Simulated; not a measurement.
Reactions of `[AlH2][CH2]C[TeH]`.

Computed with an electronic-structure code on PBE0-D4/def2-TZVP structures; ΔE is electronic, products minus reactants. CCSD(T)/CBS is the MP2 limit (def2-TZVPP, def2-QZVPP) plus CCSD(T) − MP2 in def2-TZVPP, frozen cores. This one scheme is used for every species. DFT in def2-TZVPP. Elements past krypton have def2 core potentials. For Te outer-core shells are correlated without core-valence functions, which leaves a few kJ/mol of doubt a bond. One conformer a species, not always the lowest.

| reaction | PBE0-D4 (eV) | CCSD(T)/CBS(def2) (eV) |
| --- | --- | --- |
| `[AlH2][CH2]C[TeH]` + `C1N[SiH2]1` → `[AlH2][N]1C[SiH2]1` + `CC[TeH]` | -1.26 | -1.33 |
| `[AlH2][CH2]C[TeH]` + `CCNC` → `CC[N](C)[AlH2]` + `CC[TeH]` | -1.03 | -1.08 |
| `[AlH2][CH2]C[TeH]` + `Cl[SiH](Cl)Cl` → `Cl[Si](Cl)(Cl)[TeH]` + `C[CH2][AlH2]` | -0.96 | -0.86 |
| `[AlH2][CH2]C[TeH]` + `[SiH3][SiH3]` → `[SiH3][SiH2][TeH]` + `C[CH2][AlH2]` | -1.02 | -0.94 |

Largest T1 diagnostic: 0.013, for `[AlH2][N]1C[SiH2]1`.

Wall-clock times of runs on species here: PBE0-D4/def2-TZVP vibrational analysis (11 runs), 20 s to 3.1 min each. They ran on 2 to 4 threads of various Arm Neoverse and Intel Xeon processors (where recorded). Some shared hosts; development build.
